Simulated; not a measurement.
Results of a calculation; reference values are marked as such.
Ionisation of Rf+, [Rn] 5f14 6d1 7s2, to Rf2+, [Rn] 5f14 7s2, under several functionals. Dirac Kohn-Sham, spin-unpolarised, spherical densities, finite nucleus; open shells fill j = l - 1/2 first; a radial shooting solver on a logarithmic mesh with Libxc functionals.

| functional | E(Rf+) (hartree) | Exc (hartree) | IE (eV) | -e(HOMO) (eV) | <r> HOMO (bohr) | IE error (eV) |
|---|---|---|---|---|---|---|
| B86b exchange with PBE correlation | -38715.0223 | -607.7212 | 14.402 | 9.955 | 2.363 | +0.052 |
| revPBE | -38713.5178 | -606.2046 | 14.285 | 9.851 | 2.364 | -0.065 |
| exchange-only B88 | -38708.5868 | -601.2235 | 13.439 | 9.039 | 2.400 | -0.911 |
| PBE | -38712.7989 | -605.4776 | 14.375 | 9.932 | 2.364 | +0.025 |
| OLYP | -38724.4228 | -617.4108 | 14.155 | 9.709 | 2.349 | -0.195 |
| LDA (Slater exchange, VWN5 correlation) | -38694.2569 | -586.7748 | 14.738 | 10.251 | 2.349 | +0.388 |

NIST Atomic Spectra Database: 14.35 eV (theoretical). Closest: PBE. The Delta-SCF values span 1.30 eV, the total energies 30.17 hartree. The highest occupied level is 6d3/2. Spin polarisation and multiplet splitting are left out, so open shells lie too high by an amount that depends on their filling.

Beside tabulated values, note that spin-unpolarised runs miss the spin-polarisation part of the exchange energy of open shells.

Run times: 12 timed runs behind this took 0.21 to 0.24 s of wall time each (median 0.22 s), on one thread (processor not recorded).
